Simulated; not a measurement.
Valence configurations of Rf IV (all share [Rn]). Calculated with a radial shooting solver on a logarithmic mesh with Libxc functionals: scalar-relativistic Kohn-Sham, r2SCAN, spin-polarised, spherical densities, finite nucleus; open shells are filled with parallel spins first (spin-orbit coupling, left out, can overturn this in heavy ions); meta-GGA in the generalised Kohn-Sham scheme; Fermi nuclear charge, rms radius 5.95 fm (estimated from 0.836 A^(1/3) + 0.57 fm). Energies are relative to 5f14 7s1; eigenvalues in eV for spin up.

valence           E (eV)  moment (Bohr magnetons)    e(5f)    e(6d)    e(7p)    e(7s)
5f14 7s1           0.000                        1  -46.415        -        -  -28.496
5f14 6d0.5 7s0.5   0.705                        1  -45.383  -26.338        -  -27.596
5f14 6d1           1.274                        1  -44.324  -25.623        -        -
5f14 6d0.5 7p0.5   4.988                        1  -46.290  -26.862  -19.461        -
5f14 7p1           8.685                        1  -48.201        -  -20.582        -
5f13.5 6d0.5 7s1  10.076                        2  -49.531  -28.139        -  -29.254
5f13.5 7s1 7p0.5  14.275                        2  -51.485        -  -20.952  -30.289
5f13 6d1 7s1      20.846                        3  -52.644  -29.306        -  -29.942
5f13 7s2          21.946                        1  -54.884        -        -  -30.106
5f12 7s1 7p2      66.820                        5  -66.862        -  -24.538  -35.063

NIST lists [Rn] 5f14 7s1 as the ground configuration; this level of theory agrees among the configurations tried. The energies are those of spherical high-spin densities, not of single terms.

Timing: 10 timed runs behind this took 0.29 to 0.32 s of wall time each (median 0.3 s), on one thread of Arm Neoverse V2. The hosts were shared, so the times are rough.
